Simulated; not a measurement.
Species: C6H7N (charge 0, singlet). SMILES: Cc1cccnc1
Structure (B3LYP-D3(BJ)/def2-TZVP minimum search):
```xyz
14

C     -2.3183     0.5908     0.0595
C     -0.8602     0.2316     0.0234
C      0.1377     1.1989     0.1252
C      1.4685     0.8144     0.0863
C      1.7676    -0.5362    -0.0543
N      0.8327    -1.4784    -0.1535
C     -0.4416    -1.0912    -0.1142
H     -2.5777     1.2718    -0.7543
H     -2.5793     1.0892     0.9959
H     -2.9442    -0.2967    -0.0336
H     -0.1282     2.2441     0.2340
H      2.2633     1.5446     0.1632
H      2.7983    -0.8727    -0.0885
H     -1.1827    -1.8810    -0.1973
```

Wanted: atomisation energy (electronic, to ground-state atoms), in kcal/mol. Valence correlation only, unless marked. UHF or UKS for open shells. Spin-orbit coupling is left out. No relativistic terms. The coupled-cluster limit lacks core correlation, which all-electron functionals hold. CBS(X,Y): correlation extrapolated as X^-3; Hartree-Fock from the larger set.

```tsv
level	program	atomisation energy (kcal/mol)
HF/STO-3G	unnamed code	1284.2
HF/cc-pVDZ	unnamed code	1098.0
PBE/def2-TZVPD	unnamed code	1585.9
BLYP-D4/def2-TZVPD	unnamed code + dftd4	1544.8
r2SCAN-D3(BJ)/def2-TZVPD	unnamed code + dftd3	1544.1
r2SCAN-D4/def2-TZVPD	unnamed code + dftd4	1543.9
B3LYP-D3(BJ)/def2-TZVPD	unnamed code + dftd3	1542.6
```

What does CCSD(T)/CBS(cc-pVTZ,cc-pVQZ) give?

1530.3 kcal/mol
